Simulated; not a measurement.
The numbers below are computed, except where a source is named.
Species: Tb I. Configuration: [Kr] 4d10 4f9.25 5s2 5p5.75 6s2 (fractional occupations, a model configuration). Level of theory: scalar-relativistic Kohn-Sham, BLYP, spin-polarised, spherical densities, finite nucleus; open shells are filled with parallel spins first (spin-orbit coupling, left out, can overturn this in heavy ions); Fermi nuclear charge, rms radius 5.06 fm (a radial shooting solver on a logarithmic mesh with Libxc functionals).

Radial electron density D(r) = 4 pi r^2 rho(r):

r (bohr),D(r) (e/bohr),spin D(r)
0.002288,15.97,0.0000452
0.002663,19.86,0.0000577
0.003125,24.78,0.0000747
0.003638,30.28,0.0000957
0.00427,36.96,0.000125
0.004971,44.07,0.000163
0.005833,52.21,0.000219
0.006791,60.25,0.000295
0.007905,68.17,0.000405
0.009277,75.77,0.000577
0.0108,81.62,0.000824
0.01267,85.65,0.00121
0.01475,87.00,0.00176
0.01731,85.78,0.00260
0.02016,82.75,0.00370
0.02347,79.18,0.00514
0.02754,76.89,0.00696
0.03206,78.07,0.00880
0.03762,84.15,0.0104
0.0438,93.99,0.0110
0.05139,105.7,0.00988
0.05983,113.9,0.00687
0.06965,115.3,0.00289
0.08174,108.4,0.00127
0.09516,97.33,0.00942
0.1117,88.24,0.0414
0.13,87.80,0.112
0.1526,95.34,0.258
0.1776,102.1,0.500
0.2068,98.90,0.887
0.2426,81.85,1.51
0.2825,60.54,2.32
0.3315,45.83,3.36
0.3859,44.60,4.40
0.4528,50.39,5.26
0.5272,52.20,5.63
0.6137,45.83,5.50
0.7202,33.86,4.93
0.8384,23.42,4.17
0.9839,16.51,3.30
1.145,12.98,2.50
1.344,10.31,1.71
1.565,7.698,1.08
1.822,5.124,0.611
2.138,2.990,0.299
2.489,1.743,0.139
2.921,1.095,0.0577
3.4,0.8174,0.0207
3.99,0.6318,0.000678
4.645,0.4594,-0.00815
5.407,0.2905,-0.0100
6.346,0.1489,-0.00775
7.387,0.06456,-0.00454
8.669,0.02124,-0.00201
10.09,0.005833,-0.000754
11.84,0.001157,-0.000225
13.79,0.0002009,-0.0000654

D(r) has 4 maxima, at r = 0.0149, 0.0664, 0.185, 0.507 bohr, and minima at 0.0284, 0.121, 0.362 bohr, inside which lie 1.93, 11.11, 29.39 electrons.

Run time: the calculation behind this took 0.36 s (wall time) on one thread (processor not recorded).
